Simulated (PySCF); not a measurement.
Cartesian coordinates in Å; atom numbers follow the order of the lines, from 1:
```xyz
16

Sb    0.188    0.737    1.038
C     1.936    0.436   -0.218
H     2.461   -0.482    0.085
H     2.626    1.285   -0.105
H     1.632    0.351   -1.271
C    -0.651    2.297   -0.216
H    -1.691    2.493    0.082
H    -0.628    1.991   -1.272
H    -0.072    3.225   -0.096
C    -0.967   -0.857    0.091
C    -0.581   -2.248    0.566
H    -0.825   -0.749   -0.997
H    -2.027   -0.644    0.301
H    -1.190   -3.028    0.079
H     0.473   -2.479    0.346
H    -0.719   -2.361    1.654
```

Theoretical values (PySCF 2.14): GIAO PBE0/pcSseg-1 (def2-TZVP on Sb) shieldings, coordinates at the PBE0-D3(BJ)/def2-SVP level. scalar relativity only through the core potential, one conformer, averaged over atoms made equivalent by symmetry, fast rotation or ring inversion, isolated molecule.

δ = σ(ref) − σ, references computed at the same level: ¹³C and ¹H vs TMS.

| atoms | nucleus | count | δ (ppm) |
| --- | --- | --- | --- |
| H14/H15/H16 | ¹H | 3 | 1.24 |
| H12/H13 | ¹H | 2 | 1.07 |
| C11 | ¹³C | 1 | ? |
| C10 | ¹³C | 1 | 23.4 |
| H3/H4/H5/H7/H8/H9 | ¹H | 6 | 0.55 |
| C2/C6 | ¹³C | 2 | ? |

Problem. Fill in the missing shifts.

Solution. 
- C11: 13.3 ppm, carbon bonded to C, 3 H
- C2/C6: 6.2 ppm, carbon bonded to Sb, 3 H

Sb is described by an effective core potential, so it has no shielding of its own here; spin–orbit effects on the atoms bonded to it, which can be large, are absent, and the values of these neighbours are rough. Shifts are as computed, not scaled to solution data. Of 1211 compounds with measured shifts, 218 miss one by over three times the rms of a fit or turn the order of signals round; such compounds aren't used in these exercises.

Time and hardware: the PBE0/pcSseg-1 Sb:def2-TZVP NMR shielding run behind this (16 atoms in its input) needed 26 s (wall time) on one thread of Arm Neoverse V1, with a peak memory of 1 GiB. The host was shared with other jobs, which can slow a run.
